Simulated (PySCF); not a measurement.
**Electric field gradients and quadrupole coupling constants**

C6H8OSSi.
Z-matrix (Å and degrees, PBE0-D3(BJ)/def2-SVP geometry), rows numbered from 1:
```
Si
O   1  1.6798
C   2  1.3479  1  127.81
C   3  1.3437  2  121.58  1  -179.07
C   4  1.4451  3  126.85  2     0.01
C   5  1.3824  4  126.10  3   179.87
C   6  1.4178  5  113.40  4  -179.96
C   7  1.3711  6  112.29  5     0.02
S   8  1.7169  7  112.03  6    -0.08
H   1  1.4932  2  110.05  3   -60.27
H   1  1.4933  2  109.99  3    59.91
H   1  1.4840  2  105.56  3   179.81
H   3  1.0968  2  117.29  1     0.87
H   4  1.0922  3  117.02  2   179.97
H   6  1.0913  5  122.28  4     0.02
H   7  1.0908  6  124.17  5   179.99
H   8  1.0894  7  127.94  6   179.99
```

Field gradients from the PBE0/pcSseg-1 density (PySCF, non-relativistic), principal values in atomic units, ordered |Vxx| ≤ |Vyy| ≤ |Vzz|:

```
atom      Vxx      Vyy     Vzz
  O2  -0.6624  -0.9179  1.5803
  S9  -0.4077  -1.4703  1.8780
```

**Question.** Find the asymmetry η = (Vxx − Vyy)/Vzz and the couplings χ = eQV/h (234.96 MHz × Q in barn × V in au), with Q(17O) = −0.0256 b, Q(33S) = −0.0678 b.

**Answer.** 
| atom | environment | nucleus | η | χzz (MHz) | χxx (MHz) | χyy (MHz) |
| --- | --- | --- | --- | --- | --- | --- |
| O2 | silyl ether oxygen | 17O | 0.16 | -9.51 | 3.98 | 5.52 |
| S9 | thiophene-type sulfur | 33S | 0.57 | -29.92 | 6.50 | 23.42 |

The tensor is traceless: Vxx + Vyy + Vzz = 0.

**Question.** What is Vzz at S9 in SI units (1 au = 9.71736 × 10²¹ V/m²)?

**Answer.** 1.8780 au = 18.249 × 10²¹ V/m².

**Question.** What couplings would deuterons (Q(2H) = 0.00286 b) have in place of the hydrogens, at this geometry?

**Answer.** 
```csv
atom,bonded to,bond length (Å),Vzz (au),η,χzz (kHz)
H10,Si1,1.493,0.1365,0.05,92
H11,Si1,1.493,0.1364,0.05,92
H12,Si1,1.484,0.1426,0.03,96
H13,C3,1.097,0.2913,0.15,196
H14,C4,1.092,0.3055,0.11,205
H15,C6,1.091,0.3103,0.08,209
H16,C7,1.091,0.3110,0.07,209
H17,C8,1.089,0.3142,0.10,211
```

The structure is a single PBE0-D3(BJ)/def2-SVP conformer in the gas phase; no vibrational or solvent corrections. The basis is small and wasn't made for field gradients, so the couplings can be 20 % off.

The PBE0/pcSseg-1 NMR shielding run behind this (17 atoms in its input) needed 62 s of wall time on one thread of Arm Neoverse V1, with a peak memory of 0.99 GiB. The host was shared, so the time is rough.
